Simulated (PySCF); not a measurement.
BH₂Cl, SMILES BCl. Coordinates come from a B3LYP-D3(BJ)/def2-TZVP optimisation.

TDA-ωB97X/def2-TZVPD in PySCF puts the lowest singlet excitations at 5.27, 7.73, 7.80, 7.97, 8.40, 8.99 eV.

Q: What are the lowest excitation roots from ADC(2)/aug-cc-pVDZ (PySCF)? (The exact figures need the calculation; the answer reports its results.)

A: 5.33, 7.36, 8.16, 8.28, 8.76, 9.02 eV. S1 differs by 0.06 eV (second minus first; roots are paired by order, and the bases may differ).
